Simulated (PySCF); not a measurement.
**Removing an electron from SbMe2Et**

Species: SbMe2Et, C4H11Sb.
Structure used (PBE0-D3(BJ)/def2-SVP), in Å, numbered top down from 1:
```xyz
16
C4H11Sb angstrom
Sb     0.1883    0.7368    1.0383
C      1.9359    0.4360   -0.2176
H      2.4607   -0.4815    0.0847
H      2.6259    1.2845   -0.1052
H      1.6320    0.3515   -1.2713
C     -0.6505    2.2971   -0.2158
H     -1.6908    2.4932    0.0817
H     -0.6284    1.9914   -1.2723
H     -0.0725    3.2248   -0.0955
C     -0.9667   -0.8575    0.0905
C     -0.5814   -2.2482    0.5663
H     -0.8245   -0.7492   -0.9972
H     -2.0273   -0.6443    0.3011
H     -1.1897   -3.0284    0.0790
H      0.4735   -2.4788    0.3459
H     -0.7187   -2.3615    1.6538
```

Level: wB97X-D/def2-SVPD (PySCF). Frontier orbitals with their largest atomic shares (Löwdin; up to four atoms above 4 %):

```csv
orbital,ε (eV),main atoms
HOMO−3,-11.66,"C11 27 %, C10 25 %, H16 12 %, H12 11 %"
HOMO−2,-10.01,"C6 27 %, C2 26 %, Sb1 24 %, H3 5 %"
HOMO−1,-9.56,"C10 27 %, Sb1 23 %, C2 11 %, C6 10 %"
HOMO,-8.08,?
LUMO,1.77,"Sb1 42 %, C6 15 %, C11 7 %, C10 6 %"
LUMO+1,1.85,"Sb1 48 %, C2 15 %, C10 10 %"
LUMO+2,2.32,"Sb1 30 %, C6 10 %, C2 9 %, C11 9 %"
```

Q: What vertical ionisation energy does ΔSCF give, and how far is −ε(HOMO) from it?

A: ΔSCF: 8.32 eV (803 kJ/mol; threshold wavelength 149 nm); ⟨S²⟩ of the doublet left behind is 0.754, against 0.75 for a pure doublet. −ε(HOMO) is 8.08 eV, 0.24 eV below it. In exact Kohn–Sham theory the two would be equal; wB97X-D (range-separated hybrid) comes within 0.24 eV of that here.

Q: On which atoms does the HOMO lie?

A: Sb1 (antimony bonded to 3 C) 60 %, C10 (carbon bonded to C, Sb and 2 H) 12 %, C2 (carbon bonded to Sb and 3 H) 9 %, C6 (carbon bonded to Sb and 3 H) 9 %, so more than half of it is on one atom. The HOMO−1 lies 1.48 eV lower.

Q: What total energies stand behind the ΔSCF value?

A: E(N) = -399.19867 Eh and E(N − 1) = -398.89283 Eh at the same geometry, 0.30584 Eh apart.

Q: How many of the 10 lowest singlet excitations (vertical TDDFT, same level) lie below the ionisation energy?

A: All 10; they run from 5.68 to 7.94 eV.

Q: What kinetic energy would electrons from this vertical process carry with 118.2 nm light (10.49 eV)?

A: 10.49 − 8.32 = 2.17 eV.

One conformer (not necessarily the lowest) at the PBE0-D3(BJ)/def2-SVP geometry, without solvent, vibrations or thermal averaging. Atoms past krypton carry effective core potentials; spin–orbit coupling is left out.

The run behind these numbers computed excited states and ΔSCF ions as well. On Arm Neoverse V1, one thread, no GPU (shared host), this took 69 s of wall time (grids of density and orbitals included) and 1.1 GiB of memory at its peak.

wB97X-D is run here without its empirical dispersion term; that term would change no orbital, density or response property at a fixed geometry.
